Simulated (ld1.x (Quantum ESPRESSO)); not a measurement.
# curium (Cm) PAW: all-electron and pseudo phase curves

* Element: curium
* Generator: ld1.x (Quantum ESPRESSO) 7.5
* Type: PAW
* Functional: PW91
* Relativity: fully relativistic
* Frozen core: [Xe] 4f14 5d10 6s2
* Valence charge: 16
* Reference configuration: 5f7 6p6 6d1 7s0 7p0 (charge +2)
* Partial waves: 7s (bound, empty): rcut 2.05, rcutus 2.35 bohr; 7s channel at -0.6 Ry: rcut 2.05, rcutus 2.35 bohr; 6p (bound): rcut 2.10, rcutus 2.80 bohr; 7p (bound, empty): rcut 2.10, rcutus 2.80 bohr; 6d (bound): rcut 1.75, rcutus 2.30 bohr; 6d channel at -0.5 Ry: rcut 1.75, rcutus 2.30 bohr; 5f (bound): rcut 1.60, rcutus 1.75 bohr; 5f channel at 1.25 Ry: rcut 1.60, rcutus 1.75 bohr
* Local potential: all-electron potential smoothed inside 2.35 bohr (lloc = -2)
* Core correction: Bessel-smoothed model core, default radius (core density twice the valence density)
* Augmentation charge: BESSEL, radius 1.45 bohr

Open shells are filled in proportion to 2j + 1 (rel_dist='average').

The phase is arctan(r·u′/u) with u = r·R(r), unwrapped; energies in Ry, scanned from -5 to 5 Ry. A pole is an energy at which the radial function vanishes at the test radius. The pseudo phase is shifted by a multiple of π to meet the all-electron one at the reference energy, and phase errors are pseudo minus all-electron; the curves can meet again beyond the range given. Levels narrower than the energy grid can be missing from the lists of poles.

Task: For each channel, where are the poles, and over which energies does the pseudopotential scatter like the atom?

Result:

| channel | radius (bohr) | reference energy (Ry) | poles, all-electron | poles, pseudo | unbroken range about the reference energy with phases within 0.05 rad | phase error 1 Ry above the reference energy (rad) |
| --- | --- | --- | --- | --- | --- | --- |
| s | 3.06 | -1.17 | 0.94 | -4.63, 0.95 | -4.5 to 3.6 | +0.000 |
| p1/2 | 3.06 | -0.87 | -3.53, 2.00 | -3.53, 2.15 | below 4.2 | +0.009 |
| p3/2 | 3.06 | -0.76 | -2.54, 3.00 | -2.54, 2.26 | below 0.1 | -0.065 |
| d3/2 | 3.06 | -1.11 | -0.40 | -0.40 | the whole range | -0.000 |
| d5/2 | 3.06 | -1.05 | -0.24 | -0.24 | the whole range | -0.000 |
| f5/2 | 3.06 | -1.57 | -1.52, 2.60 | -1.52, 2.60 | below 4.9 | +0.000 |
| f7/2 | 3.06 | -1.46 | -1.41, 2.67 | -1.41, 2.67 | below 4.9 | +0.000 |

The ghost test of this file was not conclusive.

Phases in the d5/2 channel:

```tsv
E (Ry)	all-electron	pseudo
-5.00	1.402	1.402
-4.48	1.389	1.389
-3.96	1.371	1.371
-3.44	1.347	1.347
-2.92	1.312	1.312
-2.40	1.250	1.250
-1.88	1.108	1.108
-1.36	0.424	0.424
-0.84	-1.249	-1.249
-0.32	-1.549	-1.549
0.20	-1.666	-1.666
0.72	-1.760	-1.760
1.24	-1.888	-1.888
1.76	-2.184	-2.186
2.28	-3.286	-3.299
2.80	-4.230	-4.236
3.32	-4.476	-4.479
3.84	-4.579	-4.581
4.36	-4.637	-4.639
4.88	-4.677	-4.679
```

Run time: the run behind this took 7.6 s on one thread (processor not recorded).
